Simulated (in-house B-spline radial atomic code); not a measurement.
Ionisation energies along the 59-electron series, configuration 1s2 2s2 2p6 3s2 3p6 3d10 4s2 4p6 4d10 4f5/2(6) 4f7/2(7), as differences of self-consistent energies. Dirac energy differences include first-order Breit, QED and recoil terms. NIST's values go from ground level to ground level; the uncertainty of those that are theory runs from under 0.1 % in few-electron ions to several per cent in heavy many-electron ones. Computed with a B-spline radial code for spherical atoms: Dirac-Hartree-Fock, jj configuration that fills j = l - 1/2 first, finite nuclei.

For ions that NIST doesn't list, the configuration is carried over from the isoelectronic series.

A number in brackets counts the electrons of a j subshell.

```
  ion          configuration after  ionisation energy (eV)  IE/(q+1)² (eV)  -ε less Coulomb ΔSCF (eV)  Breit and QED recoil part (eV)  tabulated value (eV)  computed minus tabulated (eV)
Cf39+  [Kr] 4d10 4f5/2(6) 4f7/2(6)                  1815.4          1.1346                     3.9894                        -0.29724                  1700                          115.4
Es40+  [Kr] 4d10 4f5/2(6) 4f7/2(6)                  1898.3          1.1293                     3.9912                        -0.33772                  1780                          118.3
Fm41+  [Kr] 4d10 4f5/2(6) 4f7/2(6)                  1983.0          1.1241                     3.9928                        -0.38048                  1850                          133.0
Md42+  [Kr] 4d10 4f5/2(6) 4f7/2(6)                  2069.3          1.1192                     3.9942                        -0.42554                  1930                          139.3
No43+  [Kr] 4d10 4f5/2(6) 4f7/2(6)                  2157.3          1.1143                     3.9954                        -0.47297                  2010                          147.3
Lr44+  [Kr] 4d10 4f5/2(6) 4f7/2(6)                       ?               ?                          ?                               ?                     ?                              ?
Rf45+  [Kr] 4d10 4f5/2(6) 4f7/2(6)                       ?               ?                          ?                               ?                     -                              -
Db46+  [Kr] 4d10 4f5/2(6) 4f7/2(6)                       ?               ?                          ?                               ?                     -                              -
Sg47+  [Kr] 4d10 4f5/2(6) 4f7/2(6)                  2526.3          1.0965                     3.9985                        -0.68733                     -                              -
Bh48+  [Kr] 4d10 4f5/2(6) 4f7/2(6)                  2622.8          1.0924                     3.9988                        -0.74733                     -                              -
Hs49+  [Kr] 4d10 4f5/2(6) 4f7/2(6)                  2720.9          1.0884                     3.9989                        -0.80996                     -                              -
```

Q: Fill in the row of Lr44+.

A: ionisation energy (eV): 2247.1; IE/(q+1)² (eV): 1.1097; -ε less Coulomb ΔSCF (eV): 3.9964; Breit and QED recoil part (eV): -0.52283; tabulated value (eV): 2100; computed minus tabulated (eV): 147.1.

Q: Fill in the row of Rf45+.

A: ionisation energy (eV): 2338.5; IE/(q+1)² (eV): 1.1051; -ε less Coulomb ΔSCF (eV): 3.9973; Breit and QED recoil part (eV): -0.57514.

Q: Fill in the row of Db46+.

A: ionisation energy (eV): 2431.6; IE/(q+1)² (eV): 1.1008; -ε less Coulomb ΔSCF (eV): 3.998; Breit and QED recoil part (eV): -0.62996.

Cost: 22 timed runs behind this needed 0.53 to 1.1 s of wall time each (median 0.87 s), on one thread (processor not recorded).
